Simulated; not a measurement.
Polarisability of the plutonium ion Pu+, [Rn] 5f6 7s1, at imaginary frequency. Calculated with a radial shooting solver on a logarithmic mesh with Libxc functionals: scalar-relativistic Kohn-Sham, exchange-only LDA, spin-polarised, spherical densities, finite nucleus; open shells are filled with parallel spins first (spin-orbit coupling, left out, can overturn this in heavy ions); Fermi nuclear charge, rms radius 5.8948 fm. Response by self-consistent Sternheimer equations with the Hartree and adiabatic exchange-only LDA kernel, the relativistic mass of each level held fixed and spin-orbit coupling left out.

w (hartree),alpha1(iw) (bohr^3)
0.00266,65.61
0.0143,65.00
0.0360,61.97
0.0697,54.49
0.118,42.93
0.186,30.75
0.280,21.23
0.413,14.86
0.605,10.59
0.892,7.401
1.35,4.827
2.12,2.803
3.59,1.378
6.94,0.5134
17.5,0.1145

Static values: alpha1 = 65.63 bohr^3 (9.725 angstrom^3; uncoupled 144.3).

The run behind this took 2.3 s of wall time on one thread (processor not recorded).
